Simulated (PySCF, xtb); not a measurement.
(3S)-3-methyloxolane (C₅H₁₀O), SMILES C1[C@@H](C)CCO1. One conformer was computed; it need not be the lowest.

Harmonic wavenumbers (cm⁻¹) from GFN2-xTB (xtb 6.7.1) at its own minimum, in rising order: 17, 156, 213, 306, 436, 553, 663, 850, 897, 940, 956, 965, 983, 1036, 1085, 1128, 1146, 1151, 1165, 1195, 1224, 1270, 1286, 1312, 1314, 1349, 1413, 1478, 1493, 1498, 1499, 1502, 2866, 2870, 2941, 2947, 2952, 2989, 3024, 3032, 3035, 3041.

Q: What does PySCF with r2SCAN-D4/def2-SVP give at its own minimum? (Estimate from the structure and the level; the computed values follow.)

A: 85, 189, 238, 302, 433, 555, 677, 830, 879, 918, 939, 953, 970, 998, 1092, 1133, 1157, 1171, 1187, 1229, 1257, 1285, 1315, 1343, 1367, 1389, 1401, 1458, 1467, 1471, 1495, 1508, 2952, 2985, 3016, 3025, 3034, 3066, 3066, 3112, 3119, 3126. Paired by order, the mean absolute difference is 35 cm⁻¹ and the zero-point energies are 88.9 and 90.3 kcal/mol.
